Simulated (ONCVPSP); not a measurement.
**K ONCV: all-electron and pseudo phase curves**

ONCVPSP 4.0.1 input, shortened (lines: element, Z, core and valence counts, functional; n l f; lmax; l rc ep ncon nbas qcut; lloc lpopt rc5 dvloc0; l nproj debl; icmod fcfact rcfact), LDA (Perdew-Wang 92), scalar-relativistic:

```
  K 19.00    3    3  -001012      upf
    1    0    2.00
    2    0    2.00
    2    1    6.00
    3    0    2.00
    3    1    6.00
    4    0    1.00
    2
    0    2.15    0.00    4    7    5.40
    1    1.40    0.00    4    8    6.20
    2    1.65    0.41    4    8    5.60
    4    5    1.40    1.00
    0    2    2.10
    1    2    2.00
    2    2    0.70
    3    5.75    1.25
```

The phase is arctan(r·R′/R) of the radial function R(r), unwrapped; energies in Ha, scanned from -3 to 5 Ha. A pole is an energy at which the radial function vanishes at the test radius. The pseudo phase is shifted by a multiple of π to meet the all-electron one at the reference energy, and phase errors are pseudo minus all-electron; the curves can meet again beyond the range given. Levels narrower than the energy grid can be missing from the lists of poles.

**Question.** For each channel, where are the poles, and over which energies does the pseudopotential scatter like the atom?

**Answer.**

```
channel  radius (bohr)  reference energy (Ha)  poles, all-electron  poles, pseudo  unbroken range about the reference energy with phases within 0.05 rad  phase error 1 Ha above the reference energy (rad)
      s           2.18                  -0.09          -1.08, 3.53    -1.08, 3.41                                                              below 4.5                                             -0.003
      p           1.42                  -0.69                 1.47           1.47                                                        the whole range                                             -0.000
      d           1.67                   0.41                 1.40           1.40                                                        the whole range                                             -0.000
```

Phases in the p channel:

```
E (Ha)  all-electron  pseudo
 -2.98         0.944   0.944
 -2.76         0.873   0.873
 -2.54         0.781   0.781
 -2.32         0.660   0.660
 -2.10         0.498   0.498
 -1.88         0.284   0.284
 -1.66         0.016   0.016
 -1.44        -0.281  -0.281
 -1.22        -0.561  -0.561
 -1.00        -0.793  -0.793
 -0.78        -0.970  -0.970
 -0.56        -1.103  -1.103
 -0.34        -1.204  -1.204
 -0.12        -1.282  -1.282
  0.10        -1.345  -1.345
  0.32        -1.397  -1.397
  0.54        -1.440  -1.440
  0.76        -1.477  -1.477
  0.98        -1.509  -1.509
  1.20        -1.539  -1.539
  1.42        -1.565  -1.565
  1.64        -1.590  -1.590
  1.86        -1.614  -1.614
  2.08        -1.637  -1.637
  2.30        -1.660  -1.660
  2.52        -1.683  -1.683
  2.74        -1.707  -1.707
  2.96        -1.732  -1.732
  3.18        -1.759  -1.759
  3.40        -1.788  -1.789
  3.62        -1.821  -1.822
  3.84        -1.858  -1.860
  4.06        -1.901  -1.904
  4.28        -1.954  -1.958
  4.50        -2.018  -2.025
  4.72        -2.101  -2.112
  4.94        -2.208  -2.226
```

Cost: the ONCVPSP run behind this took 3.7 s of wall time on one thread (processor not recorded).
